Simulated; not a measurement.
Ba14+, 42 electrons, occupied as [Ar] 3d10 4s2 4p(1/2: 2, 3/2: 3) 4d(3/2: 4, 5/2: 3) (not the ground configuration). Method: Dirac Kohn-Sham, PBE, spin-unpolarised, spherical densities, finite nucleus; Fermi nuclear charge, rms radius 4.8378 fm; computed with a radial shooting solver on a logarithmic mesh with Libxc functionals.

Unscreened Slater integrals over Kohn-Sham orbitals (eV). Large and small components are both included.

integral          value
F0(4d5/2,4d5/2)  33.526
F2(4d5/2,4d5/2)  17.247
F4(4d5/2,4d5/2)  11.649
F0(4d5/2,4d3/2)  33.685
F2(4d5/2,4d3/2)  17.319
G2(4d5/2,4d3/2)  17.293
G4(4d5/2,4d3/2)  11.679
F0(4d5/2,4p3/2)  34.420
F2(4d5/2,4p3/2)  17.832
G1(4d5/2,4p3/2)  22.576
G3(4d5/2,4p3/2)  14.262
F0(4d5/2,4p1/2)  34.947
G3(4d5/2,4p1/2)  14.380
F0(4d3/2,4d3/2)  33.847
F2(4d3/2,4d3/2)  17.395
F0(4d3/2,4p3/2)  34.593
F2(4d3/2,4p3/2)  17.923
G1(4d3/2,4p3/2)  22.647
G3(4d3/2,4p3/2)  14.319
F0(4d3/2,4p1/2)  35.130
G1(4d3/2,4p1/2)  23.024
F0(4p3/2,4p3/2)  35.439
F2(4p3/2,4p3/2)  18.681
F0(4p3/2,4p1/2)  36.014
G2(4p3/2,4p1/2)  18.863
F0(4p1/2,4p1/2)  36.631

Run time: the calculation behind this took 0.07 s (wall time) on one thread (processor not recorded).
